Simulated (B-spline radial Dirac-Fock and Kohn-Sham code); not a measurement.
## Form factor and incoherent scattering function of Pa³¹⁺

System: the Pa³¹⁺ ion in the configuration [Kr] 4d10 4f14.

Level of theory: Dirac-Fock orbitals of the configuration average with a finite nucleus; a radial B-spline solver. f₀ is the Fourier transform of the spherical electron density, S the Waller-Hartree incoherent function, and s = sin θ/λ.

```
s (Å⁻¹)      f₀       S
      0  60.000   0.000
   0.07  59.824   0.124
   0.09  59.709   0.205
    0.1  59.641   0.252
   0.12  59.484   0.363
   0.14  59.300   0.492
   0.16  59.088   0.640
   0.19  58.720   0.896
   0.22  58.293   1.192
   0.26  57.635   1.645
    0.3  56.882   2.160
   0.35  55.816   2.882
   0.41  54.369   3.849
   0.48  52.483   5.087
   0.57  49.810   6.806
   0.67  46.615   8.811
   0.78  42.968  11.048
   0.91  38.678  13.644
   1.07  33.703  16.673
   1.25  28.795  19.811
   1.47  23.997  23.283
   1.72  20.086  26.841
   2.01  17.127  30.565
```

f₀ starts at the number of electrons, 60, and has fallen to half at s ≈ 1.21 Å⁻¹. The sum of ⟨r²⟩ over the electrons is 4.889 bohr².

Values without a named source are computed, but for edge energies of neutral atoms, which are taken from tables.
